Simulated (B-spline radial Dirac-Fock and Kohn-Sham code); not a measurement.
**Run log: Cf⁺**

ΔSCF core binding energies without Breit or QED terms, calculated with a radial finite-basis atomic code. Keys: rel is the Hamiltonian (dirac, or spin-free x2c and nr, where L3 and M5 stand for the whole 2p and 3d shells), method is hf or an exchange,correlation pair (spin-unpolarised, also for the hole states), nuc the nuclear model, radius_factor scales its radius, rmax is the box in bohr, h the logarithmic mesh step, order the B-spline order, points the quadrature points per cell, c_factor scales the speed of light, and damp, ndamp, maxit and tol steer the iteration. The run stops when the commutator error falls below 10·tol·max(1, Z/10), or the numerical noise floor, and the energy has settled to about 1e-8 Ha; the virial ratio is −V/T.

Input (task.json):

```json
{"items": [{"Z": 98, "q": 1, "cfg": [[1, 0, 2], [2, 0, 2], [2, 1, 6], [3, 0, 2], [3, 1, 6], [3, 2, 10], [4, 0, 2], [4, 1, 6], [4, 2, 10], [4, 3, 14], [5, 0, 2], [5, 1, 6], [5, 2, 10], [5, 3, 10], [6, 0, 2], [6, 1, 6], [7, 0, 1]], "A": 251, "rrms": 5.8435, "do": "settings", "holes": ["K", "L3", "M5"],
  "settings": [{"rel": "dirac", "method": "hf", "nuc": "fermi", "radius_factor": 1.0, "rmax": 45.0, "h": 0.3, "order": 8, "points": 10, "c_factor": 1.0, "maxit": 100, "damp": 0.5, "ndamp": 3, "tol": 1e-14}]}]}
```

Command: `python xray2_run.py task.json out`

Ground-state iterations:

```
iter   energy (Ha)        error
   1   -33045.19623067  4.70e+00
   2   -33052.48264112  6.40e-01
   3   -33058.74107584  1.59e-01
   4   -33059.12373717  5.08e-02
   5   -33059.18080936  2.82e-02
   6   -33059.18572923  2.22e-03
   7   -33059.18580772  6.02e-04
   8   -33059.18581555  6.03e-04
   9   -33059.18582247  3.97e-05
  10   -33059.18582256  7.73e-06
  11   -33059.18582256  7.25e-07
  12   -33059.18582256  4.04e-08
```

The ground state converged in 12 iterations, with total energy -33059.18582 Ha, virial ratio 1.78842 and highest orbital energy -11.32 eV. ΔSCF binding energies: K (1s) 135868.3 eV, L3 (2p3/2) 19989.2 eV, M5 (3d5/2) 4267.8 eV.

One setting is outside the advised range (tolerance below the noise), but here it does no visible harm: the result matches the run with default settings.
